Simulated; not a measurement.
cis-[Co(py)2(ox)2]2- (C14H10CoN2O8²⁻), relaxed as a doublet with UKS PBE-D4/def2-SVP, starting from the PBE-D4/def2-SVP geometry of the charge -2 quartet. Force threshold 0.03 eV/Å.

Single mean-field runs in def2-SVP are fitted with def2-universal-jkfit. A multiply charged anion in the gas phase is held together partly by the finite basis. The highest occupied level of the charge -2 doublet lies above zero (up to 3.57 eV). The electron is either unbound and held by the finite basis, or the level is raised by self-interaction error. The name describes the quartet; other states may take another shape. At PBE0-D4/def2-TZVP a quartet of charge -2 lies 0.82 eV below the doublet, each at its own geometry.

Start:

Cartesian coordinates in Å:
```
Co 0.073 0.280 1.190
N -1.045 0.968 -0.484
C -2.147 0.281 -0.865
C -2.996 0.727 -1.884
C -2.705 1.938 -2.542
C -1.561 2.651 -2.133
C -0.761 2.136 -1.105
H -2.325 -0.650 -0.298
H -3.881 0.129 -2.154
H -3.355 2.319 -3.347
H -1.288 3.609 -2.606
H 0.152 2.631 -0.724
N 1.010 -1.110 -0.121
C 2.041 -0.694 -0.892
C 2.776 -1.570 -1.700
C 2.442 -2.938 -1.715
C 1.373 -3.364 -0.902
C 0.686 -2.425 -0.123
H 2.259 0.386 -0.821
H 3.608 -1.179 -2.307
H 3.004 -3.654 -2.337
H 1.072 -4.424 -0.868
H -0.163 -2.673 0.541
O -1.279 1.230 2.373
C -2.210 0.513 2.922
O -3.085 0.916 3.701
C -2.175 -1.014 2.497
O -2.970 -1.828 2.978
O -1.265 -1.280 1.598
O 1.408 1.821 0.706
C 2.423 1.957 1.517
O 3.248 2.877 1.489
C 2.547 0.778 2.570
O 3.515 0.739 3.340
O 1.577 -0.082 2.507
```

```
step  energy (eV)  largest force component (eV/Å)  SCF passes
   1  -71596.4301                           0.823         115
   2  -71596.6993                           0.815          70
   3  -71596.9041                           0.682          51
   4  -71597.0179                           0.302          38
   5  -71597.0937                           0.389          44
   6  -71597.1250                           0.357          37
   7  -71597.1597                           0.128          33
   8  -71597.1904                           0.134          33
   9  -71597.2037                           0.181          29
  10  -71597.2172                           0.114          30
  11  -71597.2251                           0.041          31
  12  -71597.2260                           0.151          30
  13  -71597.2272                           0.056          29
  14  -71597.2275                           0.012          30
```

Force components are those of the run's own axes.

End:

| atom | x (Å) | y (Å) | z (Å) |
| --- | --- | --- | --- |
| Co1 | 0.056 | 0.212 | 0.905 |
| N2 | -0.969 | 0.922 | -0.579 |
| C3 | -1.871 | 0.139 | -1.246 |
| C4 | -2.824 | 0.670 | -2.110 |
| C5 | -2.892 | 2.068 | -2.317 |
| C6 | -1.963 | 2.871 | -1.604 |
| C7 | -1.036 | 2.275 | -0.756 |
| H8 | -1.798 | -0.938 | -1.032 |
| H9 | -3.518 | -0.015 | -2.624 |
| H10 | -3.646 | 2.515 | -2.984 |
| H11 | -1.956 | 3.968 | -1.714 |
| H12 | -0.285 | 2.844 | -0.187 |
| N13 | 0.920 | -1.109 | -0.218 |
| C14 | 1.717 | -0.728 | -1.262 |
| C15 | 2.578 | -1.613 | -1.905 |
| C16 | 2.659 | -2.959 | -1.477 |
| C17 | 1.841 | -3.337 | -0.379 |
| C18 | 1.003 | -2.401 | 0.217 |
| H19 | 1.640 | 0.333 | -1.542 |
| H20 | 3.188 | -1.246 | -2.747 |
| H21 | 3.342 | -3.675 | -1.959 |
| H22 | 1.851 | -4.368 | 0.010 |
| H23 | 0.339 | -2.639 | 1.062 |
| O24 | -0.869 | 1.435 | 2.078 |
| C25 | -1.905 | 0.900 | 2.666 |
| O26 | -2.639 | 1.478 | 3.472 |
| C27 | -2.175 | -0.584 | 2.245 |
| O28 | -3.112 | -1.236 | 2.708 |
| O29 | -1.329 | -1.039 | 1.351 |
| O30 | 1.448 | 1.494 | 0.586 |
| C31 | 2.404 | 1.460 | 1.483 |
| O32 | 3.371 | 2.224 | 1.497 |
| C33 | 2.225 | 0.324 | 2.547 |
| O34 | 3.064 | 0.145 | 3.435 |
| O35 | 1.143 | -0.387 | 2.382 |

By distances, no bond broke or formed. The bond that changes most is Co1–N13, from 2.13 to 1.94 Å (atoms count from 1).

No frequencies were taken in this run, so the end may be a saddle point.

Hardware: 2 threads of AMD EPYC 7R13 on a shared host and a share (18 GiB) of an NVIDIA H100 80GB HBM3. Wall time 83 s.
